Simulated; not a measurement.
Cf3+, configuration [Rn] 5f9.

Method: Dirac Kohn-Sham, PBE, spin-unpolarised, spherical densities, finite nucleus; open shells are shared between the two j in proportion to 2j + 1; Fermi nuclear charge, rms radius 5.84 fm (estimated from 0.836 A^(1/3) + 0.57 fm); computed with a radial shooting solver on a logarithmic mesh with Libxc functionals.

Energy parts (eV):
| part | energy |
|---|---|
| total | -899987.45 |
| kinetic | 1142335.43 |
| electron-nucleus | -2357612.83 |
| Hartree | 329939.03 |
| exchange-correlation | -14649.08 |

Orbitals (lengths in bohr, moments of r in powers of bohr; <r^-3> diverges for s and p1/2; r(90%) holds 90 % of the orbital's charge):
| orbital | occ. | eigenvalue (eV) | <1/r> | r(90%) | <r> | <r^-3> |
|---|---|---|---|---|---|---|
| 1s1/2 | 2 | -135136.4 | 137.7 | 0.0231 | 0.01240 | - |
| 2s1/2 | 2 | -25888.26 | 35.37 | 0.0814 | 0.05117 | - |
| 2p1/2 | 2 | -25055.03 | 35.41 | 0.0700 | 0.04100 | - |
| 2p3/2 | 4 | -19789.28 | 24.53 | 0.0848 | 0.05209 | 44570 |
| 3s1/2 | 2 | -6686.585 | 12.77 | 0.198 | 0.1336 | - |
| 3p1/2 | 2 | -6297.968 | 12.70 | 0.190 | 0.1250 | - |
| 3p3/2 | 4 | -5064.680 | 9.809 | 0.217 | 0.1448 | 11370 |
| 3d3/2 | 4 | -4449.481 | 9.713 | 0.193 | 0.1244 | 2037 |
| 3d5/2 | 6 | -4208.863 | 9.171 | 0.201 | 0.1301 | 1506 |
| 4s1/2 | 2 | -1785.938 | 5.481 | 0.414 | 0.2887 | - |
| 4p1/2 | 2 | -1605.685 | 5.376 | 0.414 | 0.2858 | - |
| 4p3/2 | 4 | -1274.010 | 4.387 | 0.467 | 0.3239 | 3108 |
| 4d3/2 | 4 | -987.9708 | 4.213 | 0.471 | 0.3182 | 529.7 |
| 4d5/2 | 6 | -928.4328 | 4.022 | 0.486 | 0.3293 | 380.3 |
| 4f5/2 | 6 | -551.6277 | 3.778 | 0.482 | 0.3131 | 97.60 |
| 4f7/2 | 8 | -535.3100 | 3.707 | 0.489 | 0.3184 | 90.53 |
| 5s1/2 | 2 | -429.1476 | 2.478 | 0.832 | 0.5901 | - |
| 5p1/2 | 2 | -355.5334 | 2.368 | 0.865 | 0.6088 | - |
| 5p3/2 | 4 | -271.2085 | 1.992 | 0.979 | 0.6891 | 785.9 |
| 5d3/2 | 4 | -163.0492 | 1.773 | 1.10 | 0.7567 | 114.2 |
| 5d5/2 | 6 | -150.4793 | 1.698 | 1.14 | 0.7842 | 80.49 |
| 5f5/2 | 3.85714 | -33.5576 | 1.194 | 1.76 | 1.111 | 10.96 |
| 5f7/2 | 5.14286 | -31.8177 | 1.161 | 1.82 | 1.143 | 9.868 |
| 6s1/2 | 2 | -84.0980 | 1.042 | 1.83 | 1.291 | - |
| 6p1/2 | 2 | -61.9685 | 0.9305 | 2.05 | 1.428 | - |
| 6p3/2 | 4 | -48.1112 | 0.7739 | 2.40 | 1.666 | 122.1 |

The highest occupied level is 5f7/2 at -31.818 eV. The density falls to 0.001 e/bohr^3 at r = 3.39 bohr. Summed over all electrons, <r^2> = 49.26 bohr^2, which gives a Langevin (diamagnetic) susceptibility term of -39 x 10^-6 cm^3/mol. The electron density at the nucleus is 1.028e+07 e/bohr^3.

Time and hardware: the calculation behind this took 0.18 s on one thread (processor not recorded).
